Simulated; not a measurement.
# Nudged elastic band run: FH$_{2}$NOSi

Input file:

```yaml
crystal:
  periodic: [false, false, false]
  atoms:
    - { symbol: "N", position_ang: [-0.34234, 1.126637, -0.681323] }
    - { symbol: Si, position_ang: [-0.07285, -0.3187, -0.122166] }
    - { symbol: O, position_ang: [0.676438, -0.585479, 1.279238] }
    - { symbol: F, position_ang: [-0.398494, -1.761477, -0.66753] }
    - { symbol: H, position_ang: [-0.807428, 1.326951, -1.552624] }
    - { symbol: H, position_ang: [0.944663, 0.212059, 1.744405] }
basis:
  gaussian: { orbitals: def2-TZVP }
hamiltonian:
  xc: pbe0
  dispersion: d4
neb:
  order_check: false
  images: 5
  f_tol: 0.05
  max_iterations: 60
  final_atoms:
    - { symbol: "N", position_ang: [-0.60459231, 0.73890079, -1.15211706] }
    - { symbol: Si, position_ang: [-0.10968674, -0.40068531, -0.18720804] }
    - { symbol: O, position_ang: [0.65499665, -0.49607718, 1.2357263] }
    - { symbol: F, position_ang: [-0.34819333, -1.90410551, -0.56831302] }
    - { symbol: H, position_ang: [-0.48727329, 1.72394077, -0.97474433] }
    - { symbol: H, position_ang: [0.89473802, 0.33801745, 1.64665615] }
  initial_path:
    images:
      - { positions_ang: [[-0.34234, 1.126637, -0.681323], [-0.07285, -0.3187, -0.122166], [0.676438, -0.585479, 1.279238], [-0.398494, -1.761477, -0.66753], [-0.807428, 1.326951, -1.552624], [0.944663, 0.212059, 1.744405]] }
      - { positions_ang: [[-0.26270362, 1.0787291, -0.80816438], [-0.05181532, -0.34908558, -0.17018729], [0.63197879, -0.55641006, 1.2641057], [-0.37995885, -1.82290161, -0.62666189], [-0.84362768, 1.41090353, -1.38232104], [0.90611567, 0.23875561, 1.7232289]] }
      - { positions_ang: [[-0.18306723, 1.0308212, -0.93500577], [-0.03078063, -0.37947116, -0.21820857], [0.58751957, -0.52734112, 1.2489734], [-0.36142369, -1.88432622, -0.58579378], [-0.87982735, 1.49485607, -1.21201808], [0.86756834, 0.26545223, 1.70205281]] }
      - { positions_ang: [[-0.10343085, 0.98291329, -1.06184715], [-0.00974595, -0.40985674, -0.26622986], [0.54306036, -0.49827218, 1.23384109], [-0.34288854, -1.94575083, -0.54492566], [-0.91602703, 1.5788086, -1.04171513], [0.82902101, 0.29214884, 1.68087671]] }
      - { positions_ang: [[-0.27048467, 0.90157579, -1.09193712], [-0.04305955, -0.4067996, -0.23988925], [0.58037245, -0.49754051, 1.2344695], [-0.3446568, -1.93186905, -0.55272145], [-0.77310912, 1.62718599, -1.01939153], [0.85092668, 0.30743838, 1.66946986]] }
      - { positions_ang: [[-0.43753849, 0.82023829, -1.12202709], [-0.07637314, -0.40374245, -0.21354865], [0.61768455, -0.49680884, 1.2350979], [-0.34642507, -1.91798728, -0.56051724], [-0.6301912, 1.67556338, -0.99706793], [0.87283235, 0.32272791, 1.65806301]] }
      - { positions_ang: [[-0.60459231, 0.73890079, -1.15211706], [-0.10968674, -0.40068531, -0.18720804], [0.65499665, -0.49607718, 1.2357263], [-0.34819333, -1.90410551, -0.56831302], [-0.48727329, 1.72394077, -0.97474433], [0.89473802, 0.33801745, 1.64665615]] }
```

Launched with:

```bash
$ dft run input.yaml --threads 2 --pin off --max-ram 3072MiB --backend cpu --events-out ev --progress --plain --runs-dir out
```

Output, in part (warnings, iteration lines, the closing report on the highest movable image, with atoms numbered from 0):

```
NEB end point (image 0): max|allowed force component| = 7.865e-3 eV/Å (the criterion of neb.relax_end_points is 1.000e-2)
NEB end point (image 6): max|allowed force component| = 1.333e-3 eV/Å (the criterion of neb.relax_end_points is 1.000e-2)
NEB iter   1: max|band force component| = 8.811e0 eV/Å  barrier→ = 0.7829 eV  barrier← = 0.6968 eV  Δτ_max = 0.1958 Å  (192 SCF iters)
NEB iter   2: max|band force component| = 1.139e0 eV/Å  barrier→ = 0.4149 eV  barrier← = 0.3289 eV  Δτ_max = 0.0607 Å  (177 SCF iters)
NEB iter   3: max|band force component| = 5.238e-1 eV/Å  barrier→ = 0.3251 eV  barrier← = 0.2390 eV  Δτ_max = 0.0671 Å  (156 SCF iters)
NEB iter   4: max|band force component| = 4.813e-1 eV/Å  barrier→ = 0.2606 eV  barrier← = 0.1745 eV  CI = image 3  Δτ_max = 0.0592 Å  (163 SCF iters)
NEB iter   5: max|band force component| = 3.397e-1 eV/Å  barrier→ = 0.2408 eV  barrier← = 0.1547 eV  CI = image 3  Δτ_max = 0.0522 Å  (160 SCF iters)
NEB iter   6: max|band force component| = 2.520e-1 eV/Å  barrier→ = 0.2197 eV  barrier← = 0.1336 eV  CI = image 3  Δτ_max = 0.0812 Å  (159 SCF iters)
NEB iter   7: max|band force component| = 2.746e-1 eV/Å  barrier→ = 0.2016 eV  barrier← = 0.1155 eV  CI = image 3  Δτ_max = 0.0401 Å  (153 SCF iters)
NEB iter   8: max|band force component| = 1.624e-1 eV/Å  barrier→ = 0.1949 eV  barrier← = 0.1089 eV  CI = image 3  Δτ_max = 0.0399 Å  (158 SCF iters)
NEB iter   9: max|band force component| = 2.569e-1 eV/Å  barrier→ = 0.1912 eV  barrier← = 0.1051 eV  CI = image 3  Δτ_max = 0.0199 Å  (157 SCF iters)
NEB iter  10: max|band force component| = 1.266e-1 eV/Å  barrier→ = 0.1908 eV  barrier← = 0.1047 eV  CI = image 3  Δτ_max = 0.0199 Å  (158 SCF iters)
NEB iter  11: max|band force component| = 1.168e-1 eV/Å  barrier→ = 0.1895 eV  barrier← = 0.1034 eV  CI = image 3  Δτ_max = 0.0199 Å  (160 SCF iters)
NEB iter  12: max|band force component| = 9.805e-2 eV/Å  barrier→ = 0.1887 eV  barrier← = 0.1026 eV  CI = image 3  Δτ_max = 0.0100 Å  (164 SCF iters)
NEB iter  13: max|band force component| = 5.132e-2 eV/Å  barrier→ = 0.1883 eV  barrier← = 0.1023 eV  CI = image 3  Δτ_max = 0.0100 Å  (167 SCF iters)
NEB iter  14: max|band force component| = 4.473e-2 eV/Å  barrier→ = 0.1875 eV  barrier← = 0.1014 eV  CI = image 3  Δτ_max = 0.0099 Å  (165 SCF iters)
NEB iter  15: max|band force component| = 3.731e-2 eV/Å  barrier→ = 0.1872 eV  barrier← = 0.1011 eV  CI = image 3  Δτ_max = 0.0136 Å  (32 SCF iters)
NEB iter  16: max|band force component| = 6.696e-2 eV/Å  barrier→ = 0.1868 eV  barrier← = 0.1008 eV  CI = image 3  Δτ_max = 0.0199 Å  (32 SCF iters)
NEB iter  17: max|band force component| = 5.787e-2 eV/Å  barrier→ = 0.1866 eV  barrier← = 0.1005 eV  CI = image 3  Δτ_max = 0.0168 Å  (163 SCF iters)
NEB iter  18: max|band force component| = 4.455e-2 eV/Å  barrier→ = 0.1865 eV  barrier← = 0.1004 eV  CI = image 3  Δτ_max = 0.0000 Å  (391 SCF iters)
Total energy: -14159.51445626 eV, -520.3525586038 hartree
Atom 0 at    -0.471683     0.854066    -0.927666 Å, force    -0.012486     0.000239     0.003639 eV/Å
Atom 1 at    -0.066076    -0.390597    -0.148964 Å, force     0.010546    -0.001615    -0.000603 eV/Å
Atom 2 at     0.656863    -0.570543     1.285079 Å, force    -0.001801    -0.000648     0.000666 eV/Å
Atom 3 at    -0.256810    -1.879067    -0.618636 Å, force    -0.001754    -0.000013    -0.000583 eV/Å
Atom 4 at    -0.721901     1.729345    -1.319417 Å, force     0.005736     0.001217    -0.002888 eV/Å
Atom 5 at     0.859597     0.256786     1.729603 Å, force    -0.000242     0.000819    -0.000231 eV/Å
Dipole moment:     0.136220     0.305201     0.322230 e Å
```

It converged. The band force fell under the threshold earlier too, but the program's further tests of the path sent the band on. A vibrational analysis at the climbing image gives one clearly imaginary mode, 417i cm⁻¹: a first-order saddle point.

Final band (atoms are numbered from 1 in the order of the input):

```tsv
image	path coordinate (Å)	energy (kJ/mol)	angle H5–N1–Si2 (°)
0	0.00	0.0	125
1	0.23	3.6	140
2	0.45	12.9	162
3	0.68	18.0	172
4	0.87	15.0	153
5	1.05	10.1	136
6	1.23	8.3	124
```

Run time: 2.9 min on 2 threads of Arm Neoverse V1, on a shared host, peak memory 0.24 GiB.
